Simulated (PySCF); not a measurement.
Compound: thionyl aniline, C6H5NOS.
Bonds: O1–S2 (double), S2–N3 (double), N3–C4, C4–C5 (aromatic), C5–C6 (aromatic), C6–C7 (aromatic), C7–C8 (aromatic), C8–C9 (aromatic), C4–C9 (aromatic). Hydrogens: H10 on C5; H11 on C6; H12 on C7; H13 on C8; H14 on C9.

The same species was optimised twice, with GFN2-xTB and with PBE0-D3(BJ)/def2-SVP (PySCF), and the same property calculations (PySCF, gas phase) were run on both structures.

```
     coordinate  GFN2-xTB  PBE0-D3(BJ)/def2-SVP  change
      O1=S2 (Å)     1.457                 1.482  +0.025
      N3–C4 (Å)     1.368                 1.385  +0.017
      S2=N3 (Å)     1.522                 1.534  +0.012
      C4–C9 (Å)     1.401                 1.411  +0.010
      C8–C9 (Å)     1.381                 1.390  +0.009
      C7–C8 (Å)     1.387                 1.396  +0.009
      C6–C7 (Å)     1.387                 1.396  +0.009
      C5–C6 (Å)     1.379                 1.388  +0.009
      C4–C5 (Å)     1.401                 1.408  +0.007
   S2–N3–C4 (°)     135.6                 131.3    -4.3
   N3–C4–C5 (°)     117.4                 116.2    -1.2
   N3–C4–C9 (°)     123.3                 124.3    +1.0
   O1–S2–N3 (°)     118.7                 119.6    +0.9
   C4–C9–C8 (°)     119.9                 119.5    -0.4
   C5–C6–C7 (°)     120.2                 120.0    -0.2
   C7–C8–C9 (°)     120.5                 120.7    +0.2
   C5–C4–C9 (°)     119.3                 119.5    +0.2
S2–N3–C4–C5 (°)       179                   179       0
```

Rotational constants: A = 4118, B = 858.9, C = 710.7 MHz (GFN2-xTB) against A = 3993, B = 866.4, C = 712.0 MHz (PBE0-D3(BJ)/def2-SVP). Point groups within 0.08 Å: Cs and Cs.

On the GFN2-xTB structure: HOMO (eV) -7.17 [PBE0/pcSseg-1]; LUMO (eV) -2.83 [PBE0/pcSseg-1]; dipole (D) 2.31 [PBE0/pcSseg-1]; GIAO shielding of O1 (ppm) -206.8 [PBE0/pcSseg-1]; GIAO shielding of S2 (ppm) -105.7 [PBE0/pcSseg-1]; GIAO shielding of N3 (ppm) -108.1 [PBE0/pcSseg-1]; GIAO shielding of C4 (ppm) 38.0 [PBE0/pcSseg-1]; GIAO shielding of C5/C9 (mean) (ppm) 51.5 [PBE0/pcSseg-1]; GIAO shielding of C6/C8 (mean) (ppm) 52.1 [PBE0/pcSseg-1]; GIAO shielding of C7 (ppm) 49.2 [PBE0/pcSseg-1].

What do these properties become on the PBE0-D3(BJ)/def2-SVP structure?

```tsv
property	level	on GFN2-xTB	on PBE0-D3(BJ)/def2-SVP	change
HOMO (eV)	PBE0/pcSseg-1	-7.17	-7.19	-0.02
LUMO (eV)	PBE0/pcSseg-1	-2.83	-2.94	-0.11
dipole (D)	PBE0/pcSseg-1	2.31	2.35	+0.04
energy, GFN2-xTB geometry as zero (kcal/mol)	PBE0/pcSseg-1	0.0	-1.4	-1.4
GIAO shielding of O1 (ppm)	PBE0/pcSseg-1	-206.8	-239.7	-32.9
GIAO shielding of S2 (ppm)	PBE0/pcSseg-1	-105.7	-152.0	-46.3
GIAO shielding of N3 (ppm)	PBE0/pcSseg-1	-108.1	-126.9	-18.8
GIAO shielding of C4 (ppm)	PBE0/pcSseg-1	38.0	33.6	-4.4
GIAO shielding of C5/C9 (mean) (ppm)	PBE0/pcSseg-1	51.5	49.9	-1.6
GIAO shielding of C6/C8 (mean) (ppm)	PBE0/pcSseg-1	52.1	50.0	-2.1
GIAO shielding of C7 (ppm)	PBE0/pcSseg-1	49.2	46.4	-2.8
```

The heavy atoms differ by 0.032 Å rms after alignment. Among bonds between heavy atoms O1=S2 changes most (+0.025 Å). Changes are differences of the printed values. Neither structure is proved a minimum here.

The values belong to the conformer `[O:1]=[S:2]=[N:3][c:4]1[cH:5][cH:6][cH:7][cH:8][cH:9]1`: S2–N3–C4–C5 179°.

Wall time of the runs with 14 atoms in the input: PBE0/pcSseg-1 NMR shielding (2 runs), 22 to 25 s each; PBE0-D3(BJ)/def2-SVP geometry optimisation, 59 s. They ran on one thread (processor not recorded). This isn't a like-for-like benchmark.
